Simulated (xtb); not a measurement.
HI₂Si, charge +1, singlet, geometry from GFN2-xTB (a state made from the parent by changing its charge); GFN1-xTB in xtb 6.7.1.

The xtb input:
```
$ xtb mol.xyz --gfn 1 --chrg 1 --json

# file mol.xyz
4

I     -2.09450792    -0.20477905     0.01661732
Si    -0.02314993     1.01325078    -0.01259725
I      2.10168311    -0.10927252    -0.01271287
H     -0.05618633     2.45922260    -0.03057432
```

**Question.** Predict the main parts of the log of this xtb run.

**Answer.** 
```
   ID    Z sym.   atoms
    1   53 I      1, 3
    2   14 Si     2
    3    1 H      4

           -------------------------------------------------
          |                Calculation Setup                |
           -------------------------------------------------

           -------------------------------------------------
          |                 G F N 1 - x T B                 |
           -------------------------------------------------

          ...................................................
          :                      SETUP                      :
          :.................................................:
          :  # basis functions                  32          :
          :  # atomic orbitals                  29          :
          :  # shells                           11          :
          :  # electrons                        18          :
          :  # halogen bonds                     0          :
          :  max. iterations                   250          :
          :  Hamiltonian                  GFN1-xTB          :
          :  restarted?                      false          :
          :  GBSA solvation                  false          :
          :  PC potential                    false          :
          :  electronic temp.          300.0000000     K    :
          :  accuracy                    1.0000000          :
          :  -> integral cutoff          0.2500000E+02      :
          :  -> integral neglect         0.1000000E-07      :
          :  -> SCF convergence          0.1000000E-05 Eh   :
          :  -> wf. convergence          0.2000000E-04 e    :
          :  Broyden damping             0.4000000          :
          :  net charge                          1          :
          :  unpaired electrons                  0          :
          ...................................................

 iter      E             dE          RMSdq      gap      omega  full diag
   1     -9.8917933 -0.989179E+01  0.709E+00    5.15       0.0  T
   2     -9.9152856 -0.234923E-01  0.471E+00    3.86       1.0  T
   3     -9.9346048 -0.193192E-01  0.312E+00    5.03       1.0  T
   4     -9.9784381 -0.438332E-01  0.683E-01    4.44       1.0  T
   5     -9.9733822  0.505585E-02  0.104E+00    4.73       1.0  T
   6     -9.9808613 -0.747911E-02  0.939E-02    4.56       1.0  T
   7     -9.9809246 -0.633167E-04  0.456E-03    4.54      11.0  T
   8     -9.9809247 -0.612968E-07  0.179E-04    4.54     279.9  T
[...]
         :: total energy              -9.932293164116 Eh    ::
[...]
        10                         -0.4784150             -13.0183 (LUMO)
        11                         -0.4741391             -12.9020
        12                         -0.3950751             -10.7505
        13                         -0.3581948              -9.7470
        14                         -0.3320983              -9.0369
        15                         -0.3209558              -8.7337
        16                         -0.2916751              -7.9369
        17                         -0.2915135              -7.9325
        18                         -0.2780891              -7.5672
        19                         -0.2756345              -7.5004
        20                         -0.2658575              -7.2343
       ...                                ...                  ...
        29                          1.3833865              37.6439
      -------------------------------------------------------------
                  HL-Gap            0.1669773 Eh            4.5437 eV
             Fermi-level           -0.5619036 Eh          -15.2902 eV

  Mulliken/CM5 charges         n(s)   n(p)   n(d)
     1I     0.19419  0.26619   1.978  4.845 -0.017
     2Si    0.56151  0.32915   1.374  1.262  0.802
     3I     0.19419  0.26619   1.978  4.845 -0.017
     4H     0.05011  0.13847   0.950  0.000  0.000

Wiberg/Mayer (AO) data.
largest (>0.10) Wiberg bond orders for each atom

 ---------------------------------------------------------------------------
     #   Z sym  total        # sym  WBO       # sym  WBO       # sym  WBO
 ---------------------------------------------------------------------------
     1  53 I    1.756 --     2 Si   1.607
     2  14 Si   4.074 --     3 I    1.607     1 I    1.607     4 H    0.861
     3  53 I    1.756 --     2 Si   1.607
     4   1 H    0.993 --     2 Si   0.861
 ---------------------------------------------------------------------------

Topologies differ in total number of bonds
Writing topology from bond orders to xtbtopo.mol

 dipole moment from electron density (au)
     X       Y       Z
  -0.0353   1.5446  -0.0192  total (Debye):    3.927

           -------------------------------------------------
          | TOTAL ENERGY               -9.932293164116 Eh   |
          | GRADIENT NORM               0.007388638794 Eh/α |
          | HOMO-LUMO GAP               4.543684148060 eV   |
           -------------------------------------------------

normal termination of xtb
```
